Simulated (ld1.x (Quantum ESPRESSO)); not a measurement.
Logarithmic derivatives: B, ultrasoft

```json
{
 "Element": "B",
 "Generator": "ld1.x (Quantum ESPRESSO) 7.5",
 "Type": "ultrasoft",
 "Functional": "PW91",
 "Relativity": "non-relativistic",
 "Frozen core": "none",
 "Valence charge": "5",
 "Reference configuration": "1s2 2s2 2p1",
 "Partial waves": "1s (bound): rcut 0.55, rcutus 0.70 bohr; 2s (bound): rcut 0.55, rcutus 0.70 bohr; 2p (bound): rcut 1.55, rcutus 2.00 bohr; 2p channel at 1 Ry: rcut 1.55, rcutus 2.00 bohr",
 "Local potential": "all-electron potential smoothed inside 1.90 bohr (lloc = -1)",
 "Core correction": "none",
 "Augmentation charge": "PSQ, inside the norm-conserving radii"
}
```

The phase is arctan(r·u′/u) with u = r·R(r), unwrapped; energies in Ry, scanned from -15 to 5 Ry. A pole is an energy at which the radial function vanishes at the test radius. The pseudo phase is shifted by a multiple of π to meet the all-electron one at the reference energy, and phase errors are pseudo minus all-electron; the curves can meet again beyond the range given. Levels narrower than the energy grid can be missing from the lists of poles.

Problem. For each channel, where are the poles, and over which energies does the pseudopotential scatter like the atom?

Solution.

```
channel  radius (bohr)  reference energy (Ry)  poles, all-electron  poles, pseudo  unbroken range about the reference energy with phases within 0.05 rad  phase error 1 Ry above the reference energy (rad)
      s           2.19                  -0.70                 0.57           0.57                                                              below 3.7                                             +0.001
      p           2.19                  -0.27                 0.85           0.85                                                        the whole range                                             +0.000
```

Phases in the s channel:

```tsv
E (Ry)	all-electron	pseudo
-15.00	1.449	1.449
-14.04	1.445	1.445
-13.08	1.440	1.440
-12.12	1.435	1.435
-11.16	1.428	1.428
-10.20	1.421	1.421
-9.24	1.412	1.412
-8.28	1.402	1.402
-7.32	1.390	1.390
-6.36	1.374	1.374
-5.40	1.353	1.353
-4.44	1.322	1.322
-3.48	1.274	1.274
-2.52	1.179	1.179
-1.56	0.866	0.866
-0.60	-0.925	-0.925
0.36	-1.524	-1.524
1.32	-1.688	-1.687
2.28	-1.824	-1.820
3.24	-2.072	-2.053
4.20	-3.033	-2.911
```

Timing: the calculation behind this took 3.4 s (wall time) on one thread (processor not recorded).
